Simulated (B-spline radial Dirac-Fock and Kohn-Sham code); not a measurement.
**Conversion-electron coefficients: At, 100 keV**

Z = 85 (astatine), transition energy 100 keV. Calculated with a radial finite-basis atomic code, using a Dirac-Hartree-Slater potential of the neutral atom with a Latter tail (no hole, which puts coefficients of high multipoles low close above an edge), finite nucleus with surface currents. Subshells that would emit electrons below 1 keV are left out.

```tsv
subshell	electron energy (keV)	E1	E3	E5	M1	M3
K	4.27	0.359	0.139	0.00777	9.94	80.8
L1	82.51	0.0407	3.30	616	1.61	178
L2	83.22	0.0188	88.0	16600	0.179	26.8
L3	85.79	0.0181	57.6	9780	0.0125	277
M1	95.68	0.00924	1.09	240	0.378	53.2
M2	95.99	0.00434	25.0	5780	0.0466	8.33
M3	96.57	0.00437	16.5	3130	0.00328	84.7
M4	97.09	0.000289	0.639	2430	0.000201	1.39
M5	97.21	0.000329	0.870	1940	0.000119	1.01
total		0.461	208	45100	12.3	762
```

**Question.** For a pure E5 transition, what fraction of decays emits a photon?

**Answer.** 1/(1 + α) = 2.22e-05 with the total α = 45100; the total includes the outer subshells that are not listed.
